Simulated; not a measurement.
The berkelium anion Bk- inside a hard spherical wall (all orbitals vanish at R), configuration held at [Rn] 5f10 7s2 and not refilled when levels cross. All-electron calculation, scalar-relativistic Kohn-Sham, LDA (Slater exchange, VWN5 correlation), spin-unpolarised, spherical densities, point nucleus. Program: a radial shooting solver on a logarithmic mesh with Libxc functionals. Eigenvalues in eV, with the zero of energy where the potential of the charges vanishes at infinity; a dash marks a level that is unbound or too diffuse for the functional's potential to be trusted. A positive occupied level is held by the wall or, in an anion where self-interaction has pushed it up, behind a barrier. The pressure on the wall is -dE/dV.

\begin{tabular}{lrrrrrrrrr}
R (bohr) & E (hartree) & kinetic (hartree) & e(6s) & e(6p) & e(7s) & e(7p, empty) & e(6d, empty) & e(5f) & pressure (GPa) \\ \hline
20 & -32061.8383 & 38714.355 & -48.644 & -18.227 & -0.185 & - & - & 2.385 & 0.0119 \\
12 & -32061.8208 & 38714.287 & -46.670 & -16.390 & 0.859 & 2.895 & 3.780 & 4.345 & 0.0635 \\
10 & -32061.8081 & 38714.325 & -45.907 & -15.658 & 1.363 & 3.779 & 4.609 & 5.098 & 0.236 \\
8 & -32061.7697 & 38714.469 & -44.588 & -14.390 & 2.454 & 5.671 & 6.064 & 6.397 & 1.24 \\
7 & -32061.7208 & 38714.647 & -43.499 & -13.356 & 3.553 & 7.545 & 7.297 & 7.476 & 3.28 \\
6 & -32061.6163 & 38715.019 & -41.870 & -11.840 & 5.538 & 10.878 & 9.217 & 9.105 & 9.99 \\
4 & -32060.5732 & 38719.047 & -33.933 & -4.614 & 19.931 & 33.289 & 19.593 & 17.425 & 208 \\
3.5 & -32059.5136 & 38723.312 & -28.906 & 0.244 & 31.671 & 49.955 & 26.770 & 23.007 & 585 \\
2.5 & -32050.7869 & 38756.289 & -3.771 & 28.724 & 105.08 & 143.14 & 67.813 & 51.648 & 7570 \\
\end{tabular}

Run times: 9 timed runs behind this needed 0.22 to 1.4 s of wall time each (median 0.26 s), on one thread (processor not recorded).
